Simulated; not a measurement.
Reactions of CH$_{6}$AlBO (`OB[CH2][AlH2]`).

Program: an electronic-structure code. Geometries: PBE0-D4/def2-TZVP. ΔE: electronic, gas phase. CCSD(T)/CBS adds triple-zeta CCSD(T) − MP2 to the extrapolated MP2 energy (def2 sets, frozen cores). This one scheme is used for every species. Double bonds are as drawn, so ΔE can hold a change between cis and trans. Functionals use def2-TZVPP. Elements past krypton have def2 core potentials. For Sn outer-core shells are correlated without core-valence functions, which leaves a few kJ/mol of doubt a bond. Each species was taken in one conformer, which may not be the lowest.

| reaction | r2SCAN-D4 (eV) | B2PLYP (eV) | MP2/CBS(def2) (eV) |
| --- | --- | --- | --- |
| `OB[CH2][AlH2]` + `C/C=C/N` → `C/C=C\[NH][AlH2]` + `CBO` | -0.89 | -0.93 | -0.93 |
| `OB[CH2][AlH2]` + `CNC` → `CN(C)[CH2][AlH2]` + `BO` | 1.17 | 1.13 | 1.10 |
| `OB[CH2][AlH2]` + `C=CCl` → `[AlH2]/[CH]=C/Cl` + `CBO` | -0.03 | -0.05 | -0.03 |
| `OB[CH2][AlH2]` + HCl → `[AlH2][Cl]` + `CBO` | -1.56 | -1.60 | -1.58 |
| `OB[CH2][AlH2]` + `[OH][SnH3]` → `OB[O][SnH3]` + `[CH3][AlH2]` | -1.29 | -1.32 | -1.28 |
| `OB[CH2][AlH2]` + HCl → `OBCCl` + `[AlH3]` | 0.87 | 0.83 | 0.89 |
| `OB[CH2][AlH2]` + `[AlH2][SH]` → `OBS` + `[AlH2][CH2][AlH2]` | 0.52 | 0.54 | 0.54 |
| `OB[CH2][AlH2]` + `[SiH3]N[SiH3]` → `OBN([SiH3])[SiH3]` + `[CH3][AlH2]` | -0.85 | -0.85 | -0.88 |
| `OB[CH2][AlH2]` + H–F → `OBCF` + `[AlH3]` | 1.32 | 1.25 | 1.54 |
| `OB[CH2][AlH2]` + `N=C[SiH3]` → `[AlH2]/[N]=C\[SiH3]` + `CBO` | -0.72 | -0.74 | -0.67 |

**Question.** Give the CCSD(T)/CBS values in the same order. (An estimate is asked.)

**Answer.** The calculation gave: -0.91, 1.09, -0.02, -1.55, -1.30, 0.85, 0.54, -0.87, 1.39, -0.65 eV.

Largest T1 diagnostic: 0.015, for `[AlH2]/[N]=C\[SiH3]`.

Wall times of runs on species here (2 to 15 atoms): PBE0-D4/def2-TZVPP single point (25 runs), 0.15 to 4.3 s each on 2 to 4 threads; r2SCAN-D4/def2-TZVPP single point (25 runs), 0.5 to 7 s each on 2 to 4 threads; CCSD(T)/def2-TZVPP single point (25 runs), 0.25 s to 6.8 min each on 2 to 4 threads, plus one NVIDIA H100 GPU for one of the runs; PBE0-D4/def2-TZVP vibrational analysis (22 runs), 1.2 s to 5.3 min each on 2 to 4 threads. They ran on various Arm Neoverse and Intel Xeon processors (where recorded). Some hosts and some GPUs were shared, and the program was a development build.
